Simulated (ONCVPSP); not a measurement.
# Pseudopotentials across the periodic table

Generated with ld1.x 7.5 (TM, RRKJ, ultrasoft, PAW), atompaw 4.2 or ONCVPSP 4.0.1. The cutoff is in Ry: for ld1.x and atompaw files where the sum of valence levels is converged to 10 mRy in a Bessel basis, for ONCV files where the hardest occupied wave has 1 mHa per electron of residual kinetic energy. The error is the largest all-electron minus pseudo excitation energy over each file’s own four to seven test configurations (ionisations up to +4, promotions, holes and added fractions of an electron), all of which were solved. The labels leave out finer settings (local radius, basis sizes, second energies), which also bear on the numbers. Spin-polarised tests are not counted. The rows are a selection from randomly drawn settings: files with unsolved tests, undetermined cutoffs or missed reference levels are left out.

A true bound ghost makes a file unfit for plane-wave use even where its test errors are small: the radial tests pick states by their node count and pass the ghost by.

| element | potential | cutoff (Ry) | largest error (meV) | bound ghosts |
| --- | --- | --- | --- | --- |
| C | ONCV, PBE, scalar-relativistic, rc 1.20/1.10/0.95 (spd), local smoothed, core correction yes, reference 2s2, qcut 7.3/8.2/9.4, projectors 3/2/2 | 40 | +147 | none |
| Ar | ONCV, PBE, scalar-relativistic, rc 0.95/0.95 (sp), local smoothed, core correction yes, reference 3s2 3p6, qcut 8.9/8.1, projectors 3/1 | 398 | +71 | s |
| Fe | ONCV, PBE, scalar-relativistic, rc 1.25/0.85/1.45 (spd), local smoothed, core correction yes, reference 3s2 3p6 3d6 4s1.5, qcut 9.4/11.2/11, projectors 3/1/1 | 121 | +13 | s |
| Sr | ONCV, PBE, scalar-relativistic, rc 2.15/2.90/2.55 (spd), local smoothed, core correction yes, reference 4s2 4p6 5s1 5p1, qcut 6.4/4.3/4.2, projectors 2/2/3 | 29 | -3.2 | none |
| Nb | ONCV, PBEsol, scalar-relativistic, rc 1.70/2.40/2.00 (spd), local smoothed, core correction yes, reference 4s2 4p6 4d4 5s0.5 5p0.5, qcut 7.6/4.6/7.8, projectors 2/2/2 | 45 | -1.5 | none |
| Cd | ONCV, PBE, scalar-relativistic, rc 2.25/2.25 (sp), local s, core correction yes, reference 5s1.5 5p0.5, qcut 2.7/4.1, projectors 0/1 | 15 | -100 | none |
| Sn | ONCV, PBEsol, scalar-relativistic, rc 1.60/1.75/1.34 (spd), local smoothed, core correction no, reference 4s2 4p6 4d10 5s2 5p2, qcut 7.5/9.9/9.6, projectors 3/2/2 | 77 | -14 | none |
| Ra | ONCV, PBE, scalar-relativistic, rc 2.70/2.80/3.05 (spd), local smoothed, core correction yes, reference 6s2 6p6 7s2, qcut 4.5/5.6/3, projectors 3/2/2 | 17 | -27 | none |

(1) Fill in the row for Cm: ONCV, PBE, scalar-relativistic, rc 2.15/1.60/3.75/1.60 (spdf), local smoothed, core correction yes, reference 5f7 6s2 6p6 6d1 7s1.75, qcut 5.1/6.2/3.8/10.6, projectors 3/1/2/1.

(2) Fill in the row for Ag: ONCV, PBE, scalar-relativistic, rc 2.00/1.55/1.95 (spd), local smoothed, core correction yes, reference 4p6 4d10, qcut 3/9.3/7.7, projectors 1/2/1.

Answers

(1) cutoff 90 Ry, largest error -103 meV, bound ghosts: s, p, d.

(2) cutoff 45 Ry, largest error -265 meV, bound ghosts: s.

Cost: 10 timed runs behind this took 2.6 to 7.7 s of wall time each (median 5.1 s), on one thread (processor not recorded).
